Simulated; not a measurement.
The numbers below are computed, except where a source is named.
Species: Bk XIII. Configuration: [Hg] 5f3 6p2 (the NIST ground configuration).

Level of theory: scalar-relativistic Kohn-Sham, PBE, spin-unpolarised, spherical densities, point nucleus (a radial shooting solver on a logarithmic mesh with Libxc functionals).

Energy parts (eV):
part                       energy
total                  -871818.74
kinetic                1053364.47
electron-nucleus      -2214925.15
Hartree                 303672.56
exchange-correlation    -13930.62

Orbitals (lengths in bohr, moments of r in powers of bohr):
\begin{tabular}{lrrrrr}
orbital & occ. & eigenvalue (eV) & <1/r> & <r^4> & <r^2> \\ \hline
1s & 2 & -132583.6 & 136.2 & 1.460e-07 & 0.0002237 \\
2s & 2 & -25475.41 & 32.08 & 0.00001947 & 0.003321 \\
2p & 6 & -20750.96 & 25.86 & 0.00001887 & 0.003069 \\
3s & 2 & -6698.037 & 11.75 & 0.0006855 & 0.02130 \\
3p & 6 & -5404.252 & 10.02 & 0.0008567 & 0.02340 \\
3d & 10 & -4380.650 & 9.236 & 0.0006664 & 0.01958 \\
4s & 2 & -1913.288 & 5.144 & 0.01345 & 0.09710 \\
4p & 6 & -1491.769 & 4.451 & 0.01926 & 0.1152 \\
4d & 10 & -1102.078 & 4.020 & 0.02376 & 0.1247 \\
4f & 14 & -700.9705 & 3.684 & 0.02492 & 0.1196 \\
5s & 2 & -592.4045 & 2.375 & 0.2196 & 0.3977 \\
5p & 6 & -457.0913 & 2.041 & 0.3570 & 0.5041 \\
5d & 10 & -322.7831 & 1.742 & 0.6256 & 0.6565 \\
5f & 3 & -193.9010 & 1.365 & 1.589 & 1.011 \\
6s & 2 & -234.4779 & 1.147 & 3.171 & 1.531 \\
6p & 2 & -191.5911 & 0.9868 & 5.401 & 1.997 \\
6d & 0 & -146.7504 & 0.8303 & 10.53 & 2.780 \\
7s & 0 & -126.0587 & 0.6554 & 28.12 & 4.624 \\
\end{tabular}

The highest occupied level is 6p at -191.59 eV. Summed over all electrons, <r^2> = 24.68 bohr^2, which gives a Langevin (diamagnetic) susceptibility term of -19.6 x 10^-6 cm^3/mol.

The run behind this took 0.19 s (wall time) on one thread (processor not recorded).
